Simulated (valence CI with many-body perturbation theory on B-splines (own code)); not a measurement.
Level structure of Cm64+

Level of theory: valence CI with perturbative core correlation (CI+MBPT): four valence electrons over a frozen Dirac-Fock core [Ar] 3d10, a basis of 11 s, 11 p, 9 d, 7 f, 5 g, 2 h, 1 i functions for each j, with the one-electron correlation potential Σ1, the two-electron term Σ2, the three-electron term Σ3, Breit, model QED; selected CI, second order for the rest (own B-spline code, finite nucleus).

The last digits are not significant, and no measured levels were compared; by estimate large intervals hold to a few tenths of a per cent, small ones and those within an open d or f shell to about a per cent.

Levels 1 to 45 of 71, with energies above the lowest level, (4s^2 4p1/2^2) J=0. "Leading %" is the weight of the configuration and term that name the level; weights of strongly mixed levels are sums over their largest components and can fall short. In the jj column 3d3/2^4 stands for four electrons in 3d with j = 3/2. Lifetimes count E1, E2, E3, M1 and M2 decay at the calculated energies, and are blank where another channel may lead or the interval is too uncertain; long ones can be off by a factor of two.

```csv
No.,Configuration,Term,J,E (× 10³ cm⁻¹),Leading %,Lifetime,Second component,Leading jj
1,4s2 4p2,3P,0,0.00,68,,32 % 4s2 4p2 1S,4s^2 4p1/2^2 (100 %)
2,4s2 4p2,3P,1,3125.3,100,2.89 ns,,4s^2 4p1/2 4p3/2 (100 %)
3,4s2 4p2,1D,2,3173.9,65,25.4 ns,34 % 4s2 4p2 3P,4s^2 4p1/2 4p3/2 (100 %)
4,4s 4p3,3P°,2,4411.3,48,16.6 ps,25 % 4s 4p3 5S°,4s 4p1/2^2 4p3/2 (98 %)
5,4s 4p3,3D°,1,4578.2,31,288 fs,29 % 4s 4p3 1P°,4s 4p1/2^2 4p3/2 (94 %)
6,4s2 4p 4d,3F°,2,5003.3,75,21.8 ps,20 % 4s2 4p 4d 1D°,4s^2 4p1/2 4d3/2 (99 %)
7,4s2 4p 4d,3D°,1,5230.0,49,81.7 fs,30 % 4s2 4p 4d 1P°,4s^2 4p1/2 4d3/2 (94 %)
8,4s2 4p 4d,3P°,2,5756.8,47,897 fs,34 % 4s2 4p 4d 3D°,4s^2 4p1/2 4d5/2 (98 %)
9,4s2 4p 4d,3F°,3,5769.8,49,1.17 ps,29 % 4s2 4p 4d 1F°,4s^2 4p1/2 4d5/2 (99 %)
10,4s 4p2 4d,3D,1,6303.9,46,7.45 ps,36 % 4s 4p2 4d 5F,4s 4p1/2^2 4d3/2 (99 %)
11,4s2 4p2,3P,2,6336.5,59,139 ps,32 % 4s2 4p2 1D,4s^2 4p3/2^2 (92 %)
12,4s 4p2 4d,3D,2,6352.7,26,7.74 ps,15 % 4s 4p2 4d 5F,4s 4p1/2^2 4d3/2 (91 %)
13,4s2 4p2,1S,0,6444.7,67,676 ps,32 % 4s2 4p2 3P,4s^2 4p3/2^2 (99 %)
14,4s 4p2 4d,3D,3,7025.9,37,1.12 ps,18 % 4s 4p2 4d 5D,4s 4p1/2^2 4d5/2 (98 %)
15,4s 4p2 4d,3F,2,7120.7,26,1.04 ps,22 % 4s 4p2 4d 1D,4s 4p1/2^2 4d5/2 (98 %)
16,4s 4p3,3D°,2,7479.9,49,686 fs,47 % 4s 4p3 5S°,4s 4p1/2 4p3/2^2 (98 %)
17,4s 4p3,3D°,3,7588.2,98,836 fs,,4s 4p1/2 4p3/2^2 (98 %)
18,4s 4p3,3P°,0,7653.4,95,389 fs,4 % 4s2 4p 4d 3P°,4s 4p1/2 4p3/2^2 (95 %)
19,4s 4p3,3P°,1,7747.6,41,224 fs,20 % 4s 4p3 3S°,4s 4p1/2 4p3/2^2 (95 %)
20,4s 4p3,1D°,2,7760.1,70,164 fs,15 % 4s 4p3 3D°,4s 4p1/2 4p3/2^2 (92 %)
21,4s2 4p 4f,3G,3,7768.9,73,1.41 ps,19 % 4s2 4p 4f 1F,4s^2 4p1/2 4f5/2 (99 %)
22,4s 4p3,3S°,1,7778.2,34,128 fs,25 % 4s 4p3 3P°,4s 4p1/2 4p3/2^2 (99 %)
23,4s2 4p 4f,3F,2,7843.6,46,1.45 ps,31 % 4s2 4p 4f 1D,4s^2 4p1/2 4f5/2 (99 %)
24,4s2 4p 4f,3D,3,8011.8,52,1.92 ps,30 % 4s2 4p 4f 3F,4s^2 4p1/2 4f7/2 (98 %)
25,4s2 4p 4f,3G,4,8015.2,42,2.51 ps,31 % 4s2 4p 4f 1G,4s^2 4p1/2 4f7/2 (99 %)
26,4s2 4p 4d,3D°,2,8320.4,49,92.3 fs,20 % 4s2 4p 4d 1D°,4s^2 4p3/2 4d3/2 (91 %)
27,4s2 4p 4d,3F°,3,8337.2,49,137 fs,37 % 4s2 4p 4d 1F°,4s^2 4p3/2 4d3/2 (97 %)
28,4s2 4p 4d,3P°,0,8342.7,95,115 fs,4 % 4s 4p3 3P°,4s^2 4p3/2 4d3/2 (95 %)
29,4s2 4p 4d,3P°,1,8343.4,54,109 fs,36 % 4s2 4p 4d 3D°,4s^2 4p3/2 4d3/2 (95 %)
30,4s2 4p 4d,3F°,4,8835.7,99,1.50 ns,,4s^2 4p3/2 4d5/2 (99 %)
31,4s2 4p 4d,3P°,2,8901.6,44,1.49 ps,42 % 4s2 4p 4d 1D°,4s^2 4p3/2 4d5/2 (98 %)
32,4s2 4p 4d,3D°,3,9034.8,63,499 fs,33 % 4s2 4p 4d 1F°,4s^2 4p3/2 4d5/2 (96 %)
33,4p4,3P,2,9034.9,59,199 fs,29 % 4p4 1D,4p1/2^2 4p3/2^2 (87 %)
34,4s2 4p 4d,1P°,1,9076.5,62,761 fs,25 % 4s2 4p 4d 3P°,4s^2 4p3/2 4d5/2 (98 %)
35,4s 4p2 4f,3F°,2,9079.5,45,1.02 ps,33 % 4s 4p2 4f 5G°,4s 4p1/2^2 4f5/2 (99 %)
36,4s 4p2 4f,3F°,3,9096.1,29,1.25 ps,14 % 4s 4p2 4f 5G°,4s 4p1/2^2 4f5/2 (96 %)
37,4p4,1S,0,9132.2,56,203 fs,30 % 4p4 3P,4p1/2^2 4p3/2^2 (86 %)
38,4s 4p2 4f,3F°,4,9295.6,39,2.17 ps,18 % 4s 4p2 4f 5D°,4s 4p1/2^2 4f7/2 (99 %)
39,4s 4p2 4d,5D,0,9321.5,80,1.88 ps,15 % 4s 4p2 4d 3P,4s 4p1/2 4p3/2 4d3/2 (94 %)
40,4s 4p2 4d,5D,1,9321.8,50,4.96 ps,23 % 4s 4p2 4d 5F,4s 4p1/2 4p3/2 4d3/2 (99 %)
41,4s 4p2 4d,5F,2,9328.5,43,910 fs,15 % 4s 4p2 4d 3F,4s 4p1/2 4p3/2 4d3/2 (95 %)
42,4s 4p2 4f,3G°,3,9338.9,25,1.92 ps,22 % 4s 4p2 4f 1F°,4s 4p1/2^2 4f7/2 (98 %)
43,4s 4p2 4d,5F,3,9361.8,42,3.65 ps,35 % 4s 4p2 4d 3F,4s 4p1/2 4p3/2 4d3/2 (98 %)
44,4s 4p2 4d,3G,4,9461.2,32,11.7 ps,19 % 4s 4p2 4d 1G,4s 4p1/2 4p3/2 4d3/2 (97 %)
45,4s 4p2 4d,3F,2,9544.7,63,211 fs,10 % 4s 4p2 4d 3P,4s 4p1/2 4p3/2 4d3/2 (94 %)
```

Where two levels of one J and parity lie close, their mixing, g and order are uncertain.

The ionisation energy to 4s2 4p 2P°_1/2 of the next ion comes out as 4793.3 eV (NIST: 4791 ± 24 eV (theoretical)). All 71 levels together are meant to be complete up to 10627 × 10³ cm⁻¹.

Timing: the run behind this took 3.2 min of wall time on one thread of Intel Xeon Platinum 8488C (Sapphire Rapids). The host was shared with other jobs.
